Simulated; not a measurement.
The gradient vanishes at this geometry of [CH4]+ (point group C3v).

```xyz
5

C      0.0000     0.0000    -0.2186
H      0.0000     0.0000     1.0884
H      1.1043     0.0000    -0.2899
H     -0.5522     0.9564    -0.2899
H     -0.5522    -0.9564    -0.2899
```
Charge +1, spin multiplicity 2.

Q: Is this stationary point a minimum or a saddle point for PBE/def2-TZVP, unrestricted? Give the evidence from the Hessian.

A: Saddle of order 2, 1144i, 1144i cm⁻¹. Harmonic wavenumbers (cm⁻¹): 1144i, 1144i, 1155, 1338, 1338, 1583, 2890, 3024, 3025. The lowest imaginary mode moves mainly H2, H4, H5. Stepping along it and relaxing lowers the energy by 0.56 eV: it rearranges (the long C1–H2 bond shortens), and the centre is four-coordinate with largest angles of 142° and 142° (that point against this one: C–H 1.13 against 1.11/1.31 Å; sorted bond angles differing by up to 23°), and the point group is then D2d (minimum). At the final point <S²> = 0.75.
